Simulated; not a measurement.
The numbers below are computed, except where a source is named.
All-electron atom: At IV in [Hg] 6p2 (the NIST ground configuration). Code: a radial shooting solver on a logarithmic mesh with Libxc functionals. Model: scalar-relativistic Kohn-Sham, PBE, spin-unpolarised, spherical densities, finite nucleus; Fermi nuclear charge, rms radius 5.5391 fm.

Normalised radial functions P(r) = r R(r), r in bohr:

r	4d	4f	5p
0.002854	0.0006	0.0000	0.0193
0.00393	0.0015	0.0000	0.0320
0.005369	0.0033	0.0000	0.0519
0.007334	0.0075	0.0001	0.0826
0.0101	0.0172	0.0002	0.1290
0.0138	0.0379	0.0007	0.1907
0.019	0.0821	0.0022	0.2656
0.02596	0.1665	0.0066	0.3299
0.03575	0.3214	0.0192	0.3424
0.04884	0.5555	0.0512	0.2413
0.06672	0.8402	0.1269	-0.0079
0.09189	1.0415	0.2911	-0.3380
0.1255	0.8913	0.5779	-0.4838
0.1729	0.1673	0.9970	-0.1785
0.2362	-0.9056	1.4090	0.4330
0.3252	-1.6909	1.6057	0.6919
0.4443	-1.6130	1.4206	0.0965
0.607	-0.9442	0.9532	-0.8604
0.8359	-0.3217	0.4541	-1.2625
1.142	-0.0612	0.1484	-0.8946
1.573	-0.0051	0.0284	-0.3504
2.149	-0.0002	0.0030	-0.0768
2.959	0.0000	0.0001	-0.0075
4.042	0.0000	0.0000	-0.0003
5.522	0.0000	0.0000	0.0000
7.605	0.0000	0.0000	0.0000
10.39	0.0000	0.0000	0.0000

4d: eigenvalue -519.16 eV, 1 radial node at r = 0.182 bohr, <r> = 0.406 bohr, 90 % of the charge inside 0.603 bohr. 4f: eigenvalue -224.94 eV, 0 radial nodes, <r> = 0.418 bohr, 90 % of the charge inside 0.657 bohr. 5p: eigenvalue -147.06 eV, 3 radial nodes at r = 0.0662, 0.190, 0.459 bohr, <r> = 0.894 bohr, 90 % of the charge inside 1.28 bohr.

The run behind this took 0.16 s on one thread of Arm Neoverse V2. The host was shared with other jobs, which can slow a run.
